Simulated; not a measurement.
Results of a calculation; reference values are marked as such.
All-electron atom: U53+ in [Kr] 4d3.

Level of theory: Dirac Kohn-Sham, exchange-only PBE, spin-unpolarised, spherical densities, finite nucleus; open shells fill j = l - 1/2 first; Fermi nuclear charge, rms radius 5.8571 fm (a radial shooting solver on a logarithmic mesh with Libxc functionals).

Energy parts (eV):
total: -706620.72
kinetic: 876524.47
electron-nucleus: -1710245.29
Hartree: 136920.85
exchange: -9820.75

Orbitals (lengths in bohr, moments of r in powers of bohr; r(90%) holds 90 % of the orbital's charge):
orbital  occ.  eigenvalue (eV)  r(90%)      <r>  <1/r>      <r^2>  small-component weight
1s1/2       2        -118464.7  0.0253  0.01366  122.4  0.0002622                1.27e-01
2s1/2       2        -24412.88  0.0894  0.05652  30.98   0.003855                3.00e-02
2p1/2       2        -23667.78  0.0774  0.04574  30.96   0.002653                3.02e-02
2p3/2       4        -19837.18  0.0909  0.05594  22.80   0.003813                2.55e-02
3s1/2       2        -8171.368   0.215   0.1456  11.42    0.02439                1.06e-02
3p1/2       2        -7836.920   0.206   0.1366  11.33    0.02185                1.05e-02
3p3/2       4        -6929.259   0.230   0.1540  9.185    0.02754                9.19e-03
3d3/2       4        -6405.353   0.205   0.1326  9.064    0.02055                9.02e-03
3d5/2       6        -6219.442   0.212   0.1378  8.631    0.02205                8.70e-03
4s1/2       2        -3790.918   0.417   0.2941  5.394    0.09756                4.61e-03
4p1/2       2        -3641.343   0.415   0.2891  5.315    0.09506                4.53e-03
4p3/2       4        -3343.314   0.450   0.3151  4.574     0.1125                4.11e-03
4d3/2       3        -3113.411   0.440   0.3018  4.453     0.1044                3.94e-03
4d5/2       0        -3052.296   0.449   0.3088  4.303     0.1091                3.83e-03

The highest occupied level is 4d3/2 at -3113.4 eV. The electron density at the nucleus is 6.137e+06 e/bohr^3. The density falls to 0.001 e/bohr^3 at r = 0.84 bohr. Summed over all electrons, <r^2> = 1.595 bohr^2, which gives a Langevin (diamagnetic) susceptibility term of -1.26 x 10^-6 cm^3/mol. For comparison, the ionisation energy in NIST's Atomic Spectra Database is 3147 eV (theoretical). In exact Kohn-Sham theory the highest level is minus the ionisation energy; the functional's error, spin-orbit coupling or QED terms that a run lacks, the filling of open shells and the uncertainty of a tabulated value can all part the two.

Beside tabulated values, note that spin-unpolarised runs miss the spin-polarisation part of the exchange energy of open shells.

Run time: the run behind this needed 0.1 s of wall time on one thread (processor not recorded).
